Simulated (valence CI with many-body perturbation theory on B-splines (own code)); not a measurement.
Values are calculated unless marked as measured or tabulated.
Basis-set convergence for Ra XXXIX

Method: configuration interaction combined with many-body perturbation theory (CI+MBPT): four valence electrons over a frozen Dirac-Fock core [Kr] 4d10, radial functions for each j: 7 s, 7 p, 7 d, 7 f, 4 g, 2 h, with the one-electron correlation potential Σ1, the two-electron term Σ2, the three-electron term Σ3, Breit, model QED; selected CI, second order for the rest (own B-spline code, finite nucleus).

The last digits are not significant, and no measured levels were compared; by estimate large intervals hold to a few tenths of a per cent, small ones and those within an open d or f shell to about a per cent. Only levels of the ground parity were solved; by the run's estimate the other parity begins above the list, which can be wrong where configurations are misplaced.

The reference run has the lowest level (4f5/2^4) J=4 and an ionisation energy of 1661.42 eV. Its largest variational space holds 20000 state functions.

Levels are named by their leading jj configuration (3d3/2^4 stands for four electrons in 3d with j = 3/2), which in mixed levels can hold well under half, so a name can repeat and another be missing. Letters in brackets count levels of one name in rising energy.

Changed runs:
A. basis 5 s, 5 p, 5 d, 5 f, 2 g
B. basis 4 s, 4 p, 4 d, 4 f

Excitation energies of the reference run in cm⁻¹, and shifts in cm⁻¹:

```
                  Level  Reference      A      B
          (4f5/2^4) J=2      43532   +578  +1358
(4f5/2^3 4f7/2) J=5 [a]      61769   -151   -453
(4f5/2^3 4f7/2) J=4 [a]      90878   +198   +478
(4f5/2^3 4f7/2) J=6 [a]      92546    -14   -354
(4f5/2^3 4f7/2) J=1 [a]      96414   +329   +625
    (4f5/2^3 4f7/2) J=7     104089   +138   -312
(4f5/2^3 4f7/2) J=3 [a]     107943   +364   +797
(4f5/2^3 4f7/2) J=2 [a]     110749   +327   +797
    (4f5/2^3 4f7/2) J=8     111382   +290   -262
(4f5/2^3 4f7/2) J=3 [b]     115339   +420   +954
(4f5/2^3 4f7/2) J=2 [b]     121028    +60   +599
          (4f5/2^4) J=0     124299   +879  +2745
 Ionisation energy (eV)    1661.42  -0.07  -0.30
```

Cost: 3 timed runs behind this needed 79 s to 2.5 min of wall time each, on one thread of Arm Neoverse N1. The hosts were shared with other jobs.
